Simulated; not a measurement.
Species: bromo(trifluoro)methane, CBrF₃, charge 0, multiplicity 1. 
Structure (B3LYP-D3(BJ)/def2-TZVP minimum search):
SMILES: FC(F)(F)Br
```xyz
5

F     -1.1956    -0.7173    -1.1179
C     -0.8186    -0.0586    -0.0267
F     -1.2666    -0.7099     1.0419
F     -1.3644     1.1531    -0.0488
Br     1.1243     0.0805     0.0367
```
Charge 0, spin multiplicity 1.

Total electronic energies in hartree. Valence correlation only, unless marked. No spin-orbit coupling. Frozen are the shells of the preceding noble gas and the d and f shells that filled before the atom's block. No relativistic terms. CBS(X,Y): correlation extrapolated as X^-3; Hartree-Fock from the larger set (for Q and 5 zeta extrapolated as (X+1)exp(-9√X)).

```json
[
 {"level": "HF/cc-pVTZ", "program": "unnamed code", "energy (Eh)": "-2908.77065"},
 {"level": "HF/CBS(cc-pVQZ,cc-pV5Z)", "program": "unnamed code", "energy (Eh)": "-2908.8096"},
 {"level": "revPBE-D3(BJ)/def2-TZVPD", "program": "unnamed code + dftd3", "energy (Eh)": "-2911.61928"},
 {"level": "B97M-V/def2-TZVPD", "program": "unnamed code", "energy (Eh)": "-2911.37246"},
 {"level": "PBE0/STO-3G", "program": "unnamed code", "energy (Eh)": "-2878.33307"},
 {"level": "PBE0/def2-SVP", "program": "unnamed code", "energy (Eh)": "-2910.59609"},
 {"level": "BHLYP/def2-TZVPD", "program": "unnamed code", "energy (Eh)": "-2911.79781"},
 {"level": "CAM-B3LYP-D4/def2-TZVPD", "program": "unnamed code + dftd4", "energy (Eh)": "-2911.98891"},
 {"level": "LC-wPBE-D3(BJ)/def2-TZVPD", "program": "unnamed code + dftd3", "energy (Eh)": "-2911.40475"},
 {"level": "wB97M-V/def2-TZVPD", "program": "unnamed code", "energy (Eh)": "-2911.72383"},
 {"level": "PBE-QIDH/def2-TZVPD", "program": "unnamed code", "energy (Eh)": "-2910.92857"},
 {"level": "MP2/cc-pV5Z", "program": "unnamed code", "energy (Eh)": "-2910.01774"},
 {"level": "RI-MP2/aug-cc-pVTZ", "program": "unnamed code", "energy (Eh)": "-2909.87095"},
 {"level": "RI-MP2/cc-pVQZ", "program": "unnamed code", "energy (Eh)": "-2909.96734"},
 {"level": "SCS-MP2/aug-cc-pVDZ", "program": "unnamed code", "energy (Eh)": "-2909.43672"},
 {"level": "SCS-MP2/cc-pVQZ", "program": "unnamed code", "energy (Eh)": "-2909.94331"},
 {"level": "CCSD/STO-3G", "program": "unnamed code", "energy (Eh)": "-2876.32789"},
 {"level": "CCSD/cc-pV5Z", "program": "unnamed code", "energy (Eh)": "-2910.01418"},
 {"level": "CCSD(T)/aug-cc-pVQZ", "program": "unnamed code", "energy (Eh)": "-2910.03061"},
 {"level": "CCSD(T)/cc-pVQZ", "program": "unnamed code", "energy (Eh)": "-2910.01676"},
 {"level": "CCSD(T)/cc-pV5Z", "program": "unnamed code", "energy (Eh)": "-2910.06053"},
 {"level": "CCSD(T)/CBS(aug-cc-pVTZ,aug-cc-pVQZ)", "program": "unnamed code", "energy (Eh)": "-2910.0901"},
 {"level": "CCSD(T)/CBS(cc-pVQZ,cc-pV5Z)", "program": "unnamed code", "energy (Eh)": "-2910.0997"}
]
```

Totals of different functionals don't rank their quality; only differences between species are comparable.
